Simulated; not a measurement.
Values are calculated unless marked as measured or tabulated.
Neutral rhodium, configuration [Kr] 4d8 5s1 (the NIST ground configuration).

Code: a radial shooting solver on a logarithmic mesh with Libxc functionals. Model: scalar-relativistic Kohn-Sham, BLYP, spin-polarised, spherical densities, finite nucleus; open shells are filled with parallel spins first (spin-orbit coupling, left out, can overturn this in heavy ions); Fermi nuclear charge, rms radius 4.4945 fm.

Energy parts (hartree):
| part | energy |
|---|---|
| total | -4784.62795 |
| kinetic | 4955.27925 |
| electron-nucleus | -11548.33283 |
| Hartree | 1947.51555 |
| exchange-correlation | -139.08992 |

Orbitals (lengths in bohr, moments of r in powers of bohr):
| orbital | occ. | eigenvalue (hartree) | <r> | <r^2> |
|---|---|---|---|---|
| 1s up | 1 | -846.7723 | 0.03263 | 0.001438 |
| 1s down | 1 | -846.7717 | 0.03263 | 0.001438 |
| 2s up | 1 | -122.7621 | 0.1419 | 0.02374 |
| 2s down | 1 | -122.7512 | 0.1419 | 0.02374 |
| 2p up | 3 | -110.0332 | 0.1237 | 0.01869 |
| 2p down | 3 | -110.0248 | 0.1237 | 0.01869 |
| 3s up | 1 | -21.92225 | 0.3908 | 0.1748 |
| 3s down | 1 | -21.91610 | 0.3908 | 0.1748 |
| 3p up | 3 | -17.73898 | 0.3906 | 0.1773 |
| 3p down | 3 | -17.73208 | 0.3906 | 0.1773 |
| 3d up | 5 | -11.04645 | 0.3705 | 0.1641 |
| 3d down | 5 | -11.03621 | 0.3704 | 0.1640 |
| 4s up | 1 | -3.04608 | 0.9800 | 1.089 |
| 4s down | 1 | -2.99832 | 0.9786 | 1.086 |
| 4p up | 3 | -1.86760 | 1.082 | 1.344 |
| 4p down | 3 | -1.81747 | 1.080 | 1.341 |
| 4d up | 5 | -0.23364 | 1.589 | 3.153 |
| 4d down | 3 | -0.18333 | 1.615 | 3.299 |
| 5s up | 1 | -0.17047 | 3.239 | 12.15 |
| 5s down | 0 | -0.13950 | 3.398 | 13.49 |

The highest occupied level is 5s up at -4.639 eV. Summed over all electrons, <r^2> = 51.26 bohr^2, which gives a Langevin (diamagnetic) susceptibility term of -40.6 x 10^-6 cm^3/mol. The density falls to 0.001 e/bohr^3 at r = 4.41 bohr.

The run behind this took 0.26 s (wall time) on one thread (processor not recorded).
